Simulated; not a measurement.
Reactions of `BOC(O)O`.

Calculated with an electronic-structure code (gas phase, PBE0-D4/def2-TZVP geometries, no zero-point term in ΔE). CCSD(T)/CBS is the MP2 limit (def2-TZVPP, def2-QZVPP) plus CCSD(T) − MP2 in def2-TZVPP, frozen cores. This one scheme is used for every species. DFT in def2-TZVPP. Each species was taken in one conformer, which may not be the lowest.

```tsv
reaction	CCSD(T)/CBS(def2) (kJ/mol)
`BOC(O)O` + CH₃SH → `CSC(O)O` + `BO`	-1
`BOC(O)O` + `OB(S)Cl` → `BSB(O)Cl` + `OC(O)O`	?
`BOC(O)O` + `C=CCN` → `BNCC=C` + `OC(O)O`	-25
`BOC(O)O` + H₂O → `OC(O)O` + `BO`	?
`BOC(O)O` + `N=CO` → `BN=CO` + `OC(O)O`	34
`BOC(O)O` + `CC(N)O` → `BNC(C)O` + `OC(O)O`	-16
`BOC(O)O` + `SBS` → `BSBS` + `OC(O)O`	59
```

Question: Fill in the missing values. (Best estimate.)

Answer: Computed: `BOC(O)O` + `OB(S)Cl` → `BSB(O)Cl` + `OC(O)O`: +62.3 kJ/mol; `BOC(O)O` + H₂O → `OC(O)O` + `BO`: -1.8 kJ/mol.

Largest T1 diagnostic: 0.015, for `BN=CO`.

Wall-clock times of runs on species here: PBE0-D4/def2-TZVP vibrational analysis (13 runs), 0.8 s to 2.8 min each. They ran on 2 to 4 threads of various Arm Neoverse and Intel Xeon processors (where recorded). Some shared hosts; development build.
